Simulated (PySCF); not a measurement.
System: CH3BO (charge -1, doublet). SMILES of the parent species: B.[C-]#[O+]
Geometry from a B3LYP-D3(BJ)/def2-TZVP (unnamed code) optimisation:
```
B
H 1 1.2252
H 1 1.2252 2 108.63
H 1 1.2307 2 111.60 3 -123.46
C 1 1.6183 2 107.15 3 115.44
O 5 1.1980 1 133.89 2 121.79
```
Charge -1, spin multiplicity 2.

Dispersion corrections to the total energy (kcal/mol) from the dftd3 and dftd4 libraries through PySCF: D3(BJ) without and D4 with the three-body term, each with the damping fitted for the functional named.

| functional | D3(BJ) | D4 |
|---|---|---|
| HF | -15.47 | (withheld) |
| TPSSh | -1.85 | -2.41 |
| PW6B95 | -0.74 | -1.76 |
| B2GP-PLYP | -0.95 | -0.80 |
| BP86 | -2.50 | (withheld) |
| TPSS | (withheld) | -2.67 |
| revPBE | -4.45 | -7.19 |

Task: Some entries are withheld; supply them.

Result: 
- HF, D4: -8.01
- BP86, D4: -2.52
- TPSS, D3(BJ): -2.05
